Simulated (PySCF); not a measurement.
C7H6NO2 (charge -1).
SMILES: `N#C[C@@H]1CC(=O)C=C([O-])C1`

The closed-shell SCF was solved with PySCF and density fitting under several settings on one GFN2-xTB geometry (grid level 2 and gas phase unless stated).

```csv
settings,basis functions,SCF cycles,E (Eh),HOMO (eV),LUMO (eV)
PBE0/pcSseg-1,200,15,-475.0209,-1.61,3.87
BLYP/3-21G,102,19,-472.8044,0.63,4.10
```

Estimate the row for these settings: PBE0/6-31G*, level shift 0.3 Eh.

| settings | basis functions | SCF cycles | E (Eh) | HOMO (eV) | LUMO (eV) |
| --- | --- | --- | --- | --- | --- |
| PBE0/6-31G*, level shift 0.3 Eh | 152 | 16 | -475.0516 | -1.13 | 4.33 |

Over all rows, what range does the HOMO–LUMO gap span?

From 3.47 eV (BLYP/3-21G) to 5.48 eV (PBE0/pcSseg-1). The functional of the narrowest has no exact exchange, that of the widest 25 % exact exchange.

Compare two rows with the functional PBE0: PBE0/pcSseg-1 and PBE0/6-31G*, level shift 0.3 Eh. Which energy is lower, and by how much?

PBE0/6-31G*, level shift 0.3 Eh (152 functions) lies 0.0307 Eh or 19 kcal/mol below PBE0/pcSseg-1 (200 functions). The smaller set gives the lower energy; the two sets aren't nested, so the variational bound doesn't order them by size.

Whole jobs, the steps after the SCF included, on Intel Xeon at 2.50 GHz, one thread (shared host):

| settings | work after the SCF | wall time | peak memory |
| --- | --- | --- | --- |
| PBE0/pcSseg-1 | shieldings, ring-centre shieldings, charges and field gradients | 97 s | 0.87 GiB |
| BLYP/3-21G | spin–spin couplings from 6 perturbed nuclei, spin–dipole term left out | 46 s | 0.49 GiB |
| PBE0/6-31G*, level shift 0.3 Eh | 1 singlet by TDA, 5 Tamm–Dancoff triplets, polarisability | 70 s | 0.71 GiB |

Cycle counts include a coarse-grid stage where the run had one. All basis functions are spherical, in the Pople sets too. The HOMO energy is positive at BLYP/3-21G; such an orbital is held in place by the finite basis.

One conformer stands for the species.
